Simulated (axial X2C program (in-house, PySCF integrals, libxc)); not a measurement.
## A run on RbF⁺ without results

A two-component calculation with an in-house all-electron X2C program for linear molecules (integrals from PySCF).

Input and command:
```json
{"zs": [37, 9], "q": 1, "bas": ["dyall-acv3z", "dyall-av3z"], "r0": 2.74, "eom": "ea", "thr": -2.0, "nmax": 92, "grid": [1, 0.96, 1.045, 0.92, 1.09, 1.15]}
```
```bash
python soeom.py task.json out
```

Keys: zs atomic numbers; q charge; bas basis sets; r0 starting distance in Å; eom kind of EOM run; thr threshold in hartree for freezing inner shells (an s shell follows its p shell); nmax most natural virtual spinors; grid distances as factors.

Outcome:

The PBE0 distance search ended without bracketing a minimum (an unconverged step or the end of its range); this says nothing on whether the molecule is bound.
